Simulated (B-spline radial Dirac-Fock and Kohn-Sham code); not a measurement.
Level of theory: configuration-average Dirac-Fock orbitals; a radial atomic solver.

Question: This computed X-ray form factor belongs to an atom or ion in its tabulated ground configuration. Which?

```
sin θ/λ (Å⁻¹)      f₀
         0.25  30.613
         0.45  23.228
          0.7  17.706
          1.2  10.424
          1.4   8.540
          2.5   4.830
          3.5   3.220
            4   2.583
            6   1.374
```

Answer: Mo⁴⁺, with 38 electrons in [Kr] 4d2. f₀ tends to the number of electrons as s goes to zero, which the first rows give only roughly, and the rate of fall reflects the nuclear charge, 42.

Question: This computed X-ray form factor belongs to an atom or ion in its tabulated ground configuration. Which?

| sin θ/λ (Å⁻¹) | f₀ |
| --- | --- |
| 0.15 | 39.688 |
| 0.2 | 39.448 |
| 0.3 | 38.776 |
| 0.35 | 38.350 |
| 0.6 | 35.472 |
| 0.9 | 30.998 |
| 1.1 | 27.875 |
| 2.5 | 14.278 |
| 3.5 | 9.871 |

Answer: Ac⁴⁹⁺, with 40 electrons in [Kr] 4d4. f₀ tends to the number of electrons as s goes to zero, which the first rows give only roughly, and the rate of fall reflects the nuclear charge, 89.

Question: This computed X-ray form factor belongs to an atom or ion in its tabulated ground configuration. Which?

```
sin θ/λ (Å⁻¹)      f₀
         0.05  15.949
         0.15  15.549
         0.25  14.802
          0.8   8.967
          0.9   8.194
            1   7.558
          1.2   6.600
          1.8   4.707
          3.5   1.687
```

Answer: Zn¹⁴⁺, with 16 electrons in [Ne] 3s2 3p4. f₀ tends to the number of electrons as s goes to zero, which the first rows give only roughly, and the rate of fall reflects the nuclear charge, 30.

Question: This computed X-ray form factor belongs to an atom or ion in its tabulated ground configuration. Which?

```tsv
sin θ/λ (Å⁻¹)	f₀
0.1	17.883
0.25	13.824
0.3	12.456
0.5	8.669
1.2	4.568
2	2.090
2.5	1.533
3.5	1.125
4	0.998
```

Answer: Sc²⁺, with 19 electrons in [Ar] 3d1. f₀ tends to the number of electrons as s goes to zero, which the first rows give only roughly, and the rate of fall reflects the nuclear charge, 21.

Question: This computed X-ray form factor belongs to an atom or ion in its tabulated ground configuration. Which?

```tsv
sin θ/λ (Å⁻¹)	f₀
0.05	21.996
0.1	21.985
0.15	21.966
0.25	21.905
0.3	21.864
0.35	21.815
1.4	19.297
2	16.993
3.5	11.176
```

Answer: Db⁸³⁺, with 22 electrons in [Ar] 3d4. f₀ tends to the number of electrons as s goes to zero, which the first rows give only roughly, and the rate of fall reflects the nuclear charge, 105.
